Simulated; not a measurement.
All-electron atom: Rf I in [Rn] 5f14 6d2 7s2. Calculated with a radial shooting solver on a logarithmic mesh with Libxc functionals: scalar-relativistic Kohn-Sham, SOGGA, spin-polarised, spherical densities, finite nucleus; open shells are filled with parallel spins first (spin-orbit coupling, left out, can overturn this in heavy ions); Fermi nuclear charge, rms radius 5.95 fm (estimated from 0.836 A^(1/3) + 0.57 fm).

Local quantities along the radius. ELF = 1/(1 + alpha^2) is the electron localisation function; alpha = (tau - tau_W)/tau_unif compares the Pauli kinetic energy density with that of the uniform gas (summed over spins); r v_xc is r times the local exchange-correlation potential of spin up (hartree bohr); -r V(r) is the screened charge that the Kohn-Sham potential of spin up presents (atomic units); s = |grad rho|/(2 (3 pi^2)^(1/3) rho^(4/3)) is the reduced gradient. tau is taken from the large components.

| r (bohr) | ELF | alpha | r v_xc | -r V(r) | s |
|---|---|---|---|---|---|
| 0.001317 | 0.999 | 0.02339 | -0.2046 | 103.0 | 0.8546 |
| 0.001843 | 0.999 | 0.03165 | -0.2468 | 102.5 | 0.7687 |
| 0.002579 | 0.998 | 0.04632 | -0.2966 | 101.9 | 0.7184 |
| 0.003581 | 0.995 | 0.07413 | -0.3503 | 101.2 | 0.7018 |
| 0.005011 | 0.982 | 0.1365 | -0.4056 | 100.1 | 0.7164 |
| 0.007011 | 0.922 | 0.2909 | -0.4536 | 98.64 | 0.7545 |
| 0.009811 | 0.684 | 0.6804 | -0.4880 | 96.74 | 0.7688 |
| 0.01362 | 0.375 | 1.292 | -0.5163 | 94.32 | 0.6314 |
| 0.01906 | 0.395 | 1.237 | -0.5954 | 91.15 | 0.3566 |
| 0.02667 | 0.670 | 0.7026 | -0.7471 | 87.15 | 0.2922 |
| 0.03732 | 0.735 | 0.6003 | -0.8641 | 82.15 | 0.4097 |
| 0.05181 | 0.459 | 1.087 | -0.8901 | 76.20 | 0.4651 |
| 0.0725 | 0.412 | 1.195 | -0.9861 | 69.01 | 0.2248 |
| 0.1014 | 0.694 | 0.6644 | -1.208 | 60.80 | 0.2775 |
| 0.142 | 0.453 | 1.098 | -1.201 | 51.72 | 0.4290 |
| 0.1971 | 0.449 | 1.108 | -1.310 | 42.45 | 0.1638 |
| 0.2758 | 0.706 | 0.6455 | -1.512 | 33.11 | 0.3443 |
| 0.3859 | 0.329 | 1.429 | -1.282 | 24.60 | 0.5070 |
| 0.54 | 0.565 | 0.8775 | -1.408 | 17.19 | 0.2279 |
| 0.7496 | 0.576 | 0.8585 | -1.452 | 11.05 | 0.4173 |
| 1.049 | 0.466 | 1.070 | -1.324 | 6.561 | 0.5061 |
| 1.468 | 0.491 | 1.018 | -1.198 | 3.814 | 0.6938 |
| 2.054 | 0.288 | 1.571 | -0.9842 | 2.220 | 0.9595 |
| 2.851 | 0.301 | 1.522 | -0.8818 | 1.395 | 0.9285 |
| 3.99 | 0.447 | 1.113 | -0.7864 | 0.9302 | 1.376 |
| 5.583 | 0.157 | 2.320 | -0.4985 | 0.5217 | 2.850 |
| 7.813 | 0.008 | 10.94 | -0.3634 | 0.3653 | 7.136 |
| 10.85 | 0.000 | 81.90 | -0.1641 | 0.1641 | 22.41 |

On this mesh the ELF has minima near r = 0.016, 0.061, 0.17, 0.39, 2.4 bohr, which separate the shells, and maxima near 0.032 (0.74), 0.10 (0.69), 0.28 (0.71), 0.64 (0.64), 1.2 (0.50), 4.0 (0.45).

Run time: the run behind this took 0.52 s of wall time on one thread of Arm Neoverse N1. The host was shared, so the time is rough.
